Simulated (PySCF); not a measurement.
Can point charges reproduce the dipole moment of butyl vinyl ether (`C=COCCCC`)?

Coordinates (PBE0-D3(BJ)/def2-SVP, Å) and charges (e) from the PBE0/pcSseg-1 density (PySCF):

```csv
atom,x,y,z,Mulliken,IAO,Hirshfeld,ESP-fitted
C1,4.358,0.337,-0.241,-0.3197,-0.4329,-0.1615,-0.6350
C2,3.714,-0.611,0.451,+0.1113,+0.0671,+0.0256,+0.1485
O3,2.394,-0.747,0.641,-0.4590,-0.3228,-0.1012,-0.3745
C4,1.545,0.212,0.057,+0.0582,-0.0442,+0.0112,+0.3484
C5,0.115,-0.128,0.409,-0.2438,-0.2497,-0.0715,-0.2404
C6,-0.889,0.852,-0.182,-0.3026,-0.2440,-0.0611,+0.2813
C7,-2.329,0.517,0.169,-0.2680,-0.4058,-0.1121,-0.3178
H8,3.852,1.153,-0.759,+0.1266,+0.1437,+0.0364,+0.1967
H9,5.446,0.299,-0.294,+0.1248,+0.1574,+0.0427,+0.2108
H10,4.255,-1.416,0.958,+0.1110,+0.1562,+0.0538,+0.1299
H11,1.688,0.220,-1.041,+0.1140,+0.1217,+0.0356,+0.0061
H12,1.810,1.222,0.424,+0.1141,+0.1217,+0.0356,+0.0027
H13,-0.102,-1.151,0.058,+0.1258,+0.1355,+0.0380,+0.0638
H14,0.019,-0.152,1.508,+0.1257,+0.1354,+0.0379,+0.0651
H15,-0.652,1.873,0.166,+0.1182,+0.1263,+0.0358,-0.0523
H16,-0.772,0.877,-1.280,+0.1183,+0.1263,+0.0357,-0.0541
H17,-3.032,1.239,-0.272,+0.1194,+0.1395,+0.0412,+0.0738
H18,-2.606,-0.485,-0.197,+0.1129,+0.1343,+0.0390,+0.0737
H19,-2.485,0.523,1.259,+0.1129,+0.1343,+0.0389,+0.0732
```

Question: What dipole does each set of charges give (1 e·Å = 4.803 D), and what does the density give?

Answer: The full density gives (-0.79, 0.65, -0.38) D, 1.09 D in size; dipole vectors point from the negative to the positive end.

```json
{"scheme": "Mulliken", "μx": "-0.96", "μy": "1.53", "μz": "-0.95", "size (D)": "2.04", "share of the full size (%)": "188", "angle to the full dipole (°)": "18"}
{"scheme": "IAO", "μx": "-0.68", "μy": "0.84", "μz": "-0.51", "size (D)": "1.19", "share of the full size (%)": "110", "angle to the full dipole (°)": "12"}
{"scheme": "Hirshfeld", "μx": "-0.85", "μy": "0.18", "μz": "-0.06", "size (D)": "0.87", "share of the full size (%)": "80", "angle to the full dipole (°)": "31"}
{"scheme": "ESP-fitted", "μx": "-0.79", "μy": "0.63", "μz": "-0.36", "size (D)": "1.07", "share of the full size (%)": "99", "angle to the full dipole (°)": "1"}
```

Question: Which set comes closest?

Answer: Length of the difference vector: ESP-fitted 0.03 D, IAO 0.25 D, Hirshfeld 0.57 D, Mulliken 1.06 D. Closest: ESP-fitted. 

Question: What is left for the Hirshfeld atoms' own dipoles?

Answer: The shares of the density sum to the whole, so what Σ q r misses lies in dipoles about the nuclei. The atomic dipoles sum to (-0.79, 0.65, -0.38) − (-0.85, 0.18, -0.06) = (0.06, 0.47, -0.32) D, 0.57 D in size.

Question: With the origin at the mean of the coordinates, (0.859, 0.244, 0.096) Å, which are the largest single terms, by size, of the ESP-fitted dipole along the direction of the full one?

Answer: C1 +7.19, C7 -3.73, O3 +3.40, H9 -3.19, H10 -2.34 D; all 19 atoms together +1.07 D. The single terms depend on the origin, their sum doesn't.

Question: Give the size of the full dipole in other units.

Answer: 1.09 D = 0.428 au = 0.227 e·Å = 3.63 × 10⁻³⁰ C·m.

One conformer (not necessarily the lowest) at the PBE0-D3(BJ)/def2-SVP geometry, without solvent, vibrations or thermal averaging.

These values come from a run that also computed NMR shieldings. The run took 27 s (grids of density and orbitals included) on Arm Neoverse V2, one thread (shared host).

Shape of the structure used: `[CH2:1]=[CH:2][O:3][CH2:4][CH2:5][CH2:6][CH3:7]`: C1–C2–O3–C4 0°, C2–O3–C4–C5 -179°, O3–C4–C5–C6 180°, C4–C5–C6–C7 180°.
